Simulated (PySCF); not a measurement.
The PySCF input:
```python
from pyscf import gto, scf, mp

mol = gto.Mole()
mol.atom = '''
    C    -0.00000000   -0.00000000   -0.60033820
    N     0.00000000    0.00000000    0.53266727
    H    -0.00000000   -0.00000000   -1.67488159
    H     0.00000000    0.00000000    1.54823991
'''
mol.basis = '6-31+g*'
mol.charge = 1
mol.verbose = 4
mol.build()

mf = scf.RHF(mol)
mf.kernel()

pt = mp.MP2(mf, frozen=2)
pt.kernel()
print('E(MP2) = %.10f' % pt.e_tot)
mf.analyze()
```

Predict the SCF-reference HOMO energy from MP2/6-31+G* (PySCF).

-23.00 eV

Estimate the number of basis functions that MP2/6-31+G* returns for this input.

40

What SCF-reference HOMO-LUMO gap does MP2/6-31+G* give?

19.27 eV

Give the nuclear repulsion energy at the level MP2/6-31+G*.

29.5385 Eh
